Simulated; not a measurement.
One change: `N=C([SiH3])Cl` becomes `N=C(F)[SiH3]`.

PBE0-D4/def2-TZVP geometries, multiplicity 1. Each molecule was computed in one conformer, which needn't be the lowest.

```json
{"property": "LUMO energy (ωB97M-V/def2-TZVPP) / eV", "`N=C([SiH3])Cl`": "1.04"}
{"property": "LUMO energy (PBE/def2-TZVPP) / eV", "`N=C([SiH3])Cl`": "-2.23"}
{"property": "zero-point energy (PBE0-D4/def2-TZVP) / kJ/mol", "`N=C([SiH3])Cl`": "122.5"}
{"property": "HOMO–LUMO gap (PBE/def2-TZVPP) / eV", "`N=C([SiH3])Cl`": "4.63"}
{"property": "size of the dipole moment (PBE/def2-TZVPP) / D", "`N=C([SiH3])Cl`": "0.27"}
{"property": "HOMO energy (PBE0/def2-TZVPP) / eV", "`N=C([SiH3])Cl`": "-8.27"}
```

(1) What does the change do to each property? (Best estimate.)

Answers

(1) Computed: 
| property | `N=C(F)[SiH3]` | shift |
| --- | --- | --- |
| LUMO energy (ωB97M-V/def2-TZVPP) / eV | 1.33 | 0.29 |
| LUMO energy (PBE/def2-TZVPP) / eV | -1.90 | 0.33 |
| zero-point energy (PBE0-D4/def2-TZVP) / kJ/mol | 127.0 | 4.5 |
| HOMO–LUMO gap (PBE/def2-TZVPP) / eV | 4.92 | 0.29 |
| size of the dipole moment (PBE/def2-TZVPP) / D | 2.69 | 2.42 |
| HOMO energy (PBE0/def2-TZVPP) / eV | -8.32 | -0.05 |

With PBE0 the HOMO falls by 0.05 eV and the LUMO rises by 0.33 eV, so the gap widens by about 0.38 eV. PBE moves the HOMO by 0.03 eV and ωB97M-V by -0.16 eV. Dipoles are sizes alone; their direction can turn.

Positive LUMOs are unbound, so they and the gaps depend on the basis.

Wall-clock times of runs on species here (8 atoms): PBE0-D4/def2-TZVPP single point (2 runs), 2.2 to 8.6 s each; B97M-V/def2-TZVPP single point (2 runs), 6.5 to 17 s each; PBE0-D4/def2-TZVP relaxation (2 runs), 19 to 54 s each; PBE0-D4/def2-TZVP vibrational analysis (2 runs), 77 s to 4.1 min each. They ran on 2 threads of Arm Neoverse V2 or Intel Xeon at 2.5 GHz. The hosts were shared, so the times are rough. The program was a development build.
